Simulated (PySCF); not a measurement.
Spectra and structures to be paired. Computed with TDDFT B3LYP/def2-SVPD, vertical, gas phase, core orbitals frozen in the response in PySCF 2.14.0, density-fitted response routines. Geometries: PBE0-D3(BJ)/def2-SVP; one conformer of each isolated species. Triplets are in the Tamm–Dancoff approximation. Relativistic effects are left out although some hold elements past zinc.

A. `NC[SiH]1C[SiH2]C1`
B. `CC(C)[SiH2][SiH2]Cl`
C. `O=C1C=CSC=C1F`
D. `ClC(Cl)(Br)Br`
E. `C[Se]c1ccccc1`

Lowest singlet levels (six at most, fewer where fewer were computed) with oscillator strengths:

1. 5.77 eV (f 0.009); 6.01 eV (f 0.004); 6.26 eV (f 0.006); 6.41 eV (f 0.003); 6.61 eV (f 0.023); 6.72 eV (f 0.021); T1 5.56 eV
2. 4.54 eV (f 0.003); 4.70 eV (f 0.000); 4.91 eV (f 0.002); 5.53 eV (f 0.010); 5.74 eV (f 0.000); 5.83 eV (f 0.008); T1 4.05 eV
3. 3.75 eV (f 0.000); 4.71 eV (f 0.203); 4.76 eV (f 0.001); 4.84 eV (f 0.056); 5.61 eV (f 0.000); 5.81 eV (f 0.070); T1 3.07 eV
4. 4.39 eV (f 0.010); 4.49 eV (f 0.000); 4.75 eV (f 0.234); 5.31 eV (f 0.002); 5.39 eV (f 0.027); 5.86 eV (f 0.030); T1 3.68 eV
5. 5.86 eV (f 0.028); 6.68 eV (f 0.007); 6.70 eV (f 0.013); 6.90 eV (f 0.020); 6.95 eV (f 0.017); 7.10 eV (f 0.187); T1 5.33 eV

Question: Match each spectrum to its molecule.

Answer: 1 = A, 2 = D, 3 = C, 4 = E, 5 = B.
- A: S1 at 5.77 eV, HOMO→LUMO (86%), HOMO→LUMO+1 (10%); Löwdin shares by element: HOMO nitrogen 47%, carbon 17% or more, hydrogen 7% or more, silicon 6% or more (atoms not listed hold the other 24%); LUMO silicon 28%, carbon 12% or more, hydrogen 7% or more (atoms not listed hold the other 53%); HOMO -6.68 and LUMO 0.04 eV.
- B: S1 at 5.86 eV, HOMO→LUMO (97%); Löwdin shares by element: HOMO silicon 42%, chlorine 24%, carbon 11% or more (atoms not listed hold the other 22%); LUMO silicon 45%, chlorine 19%, hydrogen 8% or more (atoms not listed hold the other 29%); HOMO -7.62 and LUMO -0.81 eV.
- C: S1 at 3.75 eV, HOMO-1→LUMO (99%); Löwdin shares by element: HOMO sulfur 29%, carbon 24% or more, oxygen 19% (atoms not listed hold the other 28%); LUMO carbon 34% or more, oxygen 20%, sulfur 16% (atoms not listed hold the other 30%); HOMO -6.97 and LUMO -2.15 eV; point group Cs, 2 of its 6 listed states under f = 0.0005.
- D: S1 at 4.54 eV, HOMO→LUMO (99%); Löwdin shares by element: HOMO bromine 90%, chlorine 9%; LUMO bromine 56%, carbon 22%, chlorine 11% or more; HOMO -8.17 and LUMO -2.52 eV; point group C2v, 2 of its 6 listed states under f = 0.0005.
- E: S1 at 4.39 eV, HOMO→LUMO (89%); Löwdin shares by element: HOMO selenium 53%, carbon 26% or more (atoms not listed hold the other 21%); LUMO carbon 69% or more (atoms not listed hold the other 31%); HOMO -5.72 and LUMO -0.58 eV; point group Cs, 1 of its 6 listed states under f = 0.0005.
A and B have S1 within 0.09 eV of each other; their strongest listed levels stand at 6.61 eV (f 0.023) and 7.10 eV (f 0.187).
D and E have S1 within 0.15 eV of each other; their strongest listed levels stand at 5.53 eV (f 0.010) and 4.75 eV (f 0.234).

Run times: 5 timed runs behind this (TDDFT B3LYP/def2-SVPD; inputs of 5 to 17 atoms) took 94 s to 4.2 min of wall time each (median 2 min), on one thread of Arm Neoverse N1 (where recorded). Some hosts were shared with other jobs.
